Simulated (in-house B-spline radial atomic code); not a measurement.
Ac is squeezed into an impenetrable sphere of radius R (the orbitals vanish at R). Level of theory: Dirac-Hartree-Fock, average of configuration, Fermi nucleus of rms radius 5.66974 fm; calculated with a radial B-spline atomic code at the basis-set limit.

Energies in eV above the free atom in [Rn] 6d1 7s2:

| R (bohr) | highest level (eV) | [Rn] 6d1 7s2 | [Rn] 5f1 7s2 | [Rn] 6f1 7s2 |
| --- | --- | --- | --- | --- |
| 8.58 | -4.13 | 0.582 | 5.218 | 9.359 |
| 5.99 | -1.74 | 5.721 | 10.41 | 20.64 |
| 4.73 | 4.8 | 19.72 | 23.78 | 41.97 |
| 4.49 | 7.34 | 25.63 | 29.38 | 49.98 |
| 3.86 | 18.6 | 54.2 | 56.36 | 85.89 |
| 2.83 | 75.8 | 236.3 | 227 | 290 |
| 2.46 | 129 | 443 | 420.2 | 509.7 |
| 2.16 | 205 | 780.6 | 736.3 | 860.4 |
| 1.67 | 483 | 2299 | 2169 | 2405 |
| 1.34 | 956 | 5529 | 5249 | 5650 |

(1) Does [Rn] 5f1 7s2 fall below [Rn] 6d1 7s2 under compression?

(2) Does [Rn] 6f1 7s2 fall below [Rn] 6d1 7s2 under compression?

The highest level is first positive in the row R = 4.73 bohr, pushed up by confinement above the zero of the free ion's potential. Each configuration is held fixed and needn't be the lowest in the sphere.

Results:

(1) Yes, between R = 3.86 and 2.83 bohr the order changes (near 3.67 bohr by linear interpolation).

(2) No, it stays above over the whole range.

Run times: 31 timed runs behind this took 0.88 to 3.4 s of wall time each (median 0.95 s), on one thread (processor not recorded).
